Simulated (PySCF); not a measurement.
Isomers of CH3BO2. Gas-phase values, no solvent. One relaxed conformer stands for each flexible species; it need not be the lowest. Strings in code marks are SMILES.

The numbers are results of TPSSh-D3(BJ)/def2-TZVP // B3LYP-D3(BJ)/def2-TZVP run with PySCF, not measurements. All candidates: neutral, multiplicity 1. Excitations are Tamm–Dancoff values on a coarser integration grid. The basis has no diffuse functions, so Rydberg states are missing or too high.

The S1 excitation (TDA) is 2.21 eV. The HOMO–LUMO gap is 3.04 eV and the HOMO is -5.25 eV.

Q: Identify which member has these values.
(A) `BOC=O` (B–O–C–O torsion 29°)
(B) `B=C(O)O`
(C) `BC(=O)O`
(D) `COB=O`

A: B, `B=C(O)O`. The others give `COB=O`: 7.23 eV, 7.83 eV, -8.05 eV; `BC(=O)O`: 4.84 eV, 5.01 eV, -7.42 eV; `BOC=O` (B–O–C–O torsion 29°): 5.18 eV, 5.92 eV, -7.90 eV
